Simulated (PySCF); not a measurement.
Geometry:
```csv
atom,x (Å),y (Å),z (Å)
Zr1,-0.270,-0.493,-1.504
C2,0.340,0.531,0.691
C3,1.213,1.743,0.724
C4,-1.079,0.512,0.621
C5,-1.513,-0.836,0.611
C6,-0.366,-1.664,0.683
C7,0.772,-0.823,0.732
H8,2.187,1.547,0.255
H9,1.395,2.054,1.766
H10,0.743,2.588,0.201
H11,-1.719,1.391,0.558
H12,-2.545,-1.179,0.536
H13,-0.361,-2.753,0.675
H14,1.810,-1.152,0.772
Cl15,1.959,-0.481,-2.283
Cl16,-1.293,1.384,-2.501
Cl17,-1.303,-2.370,-2.479
```

Geometry: PBE0-D3(BJ)/def2-SVP; GIAO absolute shieldings from PySCF 2.14.0 with density-fitted response routines, gas phase, scalar relativity only through the core potential, averaged over equivalent atoms.

At wB97X-D/pcSseg-1 (def2-TZVP on Zr) (249 basis functions, 79 s wall time on 1 thread of an Arm Neoverse V2, shared host):
```tsv
atoms	σ (ppm)
C2	49.1
C4/C7	60.6
C5/C6	63.7
C3	167.7
H11/H14	24.75
H12/H13	24.88
H8/H9/H10	29.06
Cl15/Cl16/Cl17	523.3
```

Predict the values at PBE0/pcSseg-1 (def2-TZVP on Zr) on the same geometry.

Answers


```json
{"atoms": "C2", "σ at PBE0/pcSseg-1 (def2-TZVP on Zr)": "49.5", "change": "+0.4"}
{"atoms": "C4/C7", "σ at PBE0/pcSseg-1 (def2-TZVP on Zr)": "61.6", "change": "+1.0"}
{"atoms": "C5/C6", "σ at PBE0/pcSseg-1 (def2-TZVP on Zr)": "64.2", "change": "+0.5"}
{"atoms": "C3", "σ at PBE0/pcSseg-1 (def2-TZVP on Zr)": "167.3", "change": "-0.4"}
{"atoms": "H11/H14", "σ at PBE0/pcSseg-1 (def2-TZVP on Zr)": "24.67", "change": "-0.08"}
{"atoms": "H12/H13", "σ at PBE0/pcSseg-1 (def2-TZVP on Zr)": "24.78", "change": "-0.10"}
{"atoms": "H8/H9/H10", "σ at PBE0/pcSseg-1 (def2-TZVP on Zr)": "28.92", "change": "-0.14"}
{"atoms": "Cl15/Cl16/Cl17", "σ at PBE0/pcSseg-1 (def2-TZVP on Zr)": "494.1", "change": "-29.2"}
```

The largest change is at Cl15/Cl16/Cl17 (chlorine bonded to Zr). Cost: 249 basis functions, 67 s wall time on 1 thread of an Arm Neoverse V2, shared host. The order of the carbon signals is the same at both levels.

Zr is described by an effective core potential, so it has no shielding of its own here; spin–orbit effects on the atoms bonded to it, which can be large, are absent, and the values of these neighbours are rough. The averaged Cl atoms aren't alike in the static structure (σ from 500 to 536 ppm); the average presumes fast exchange among these sites.
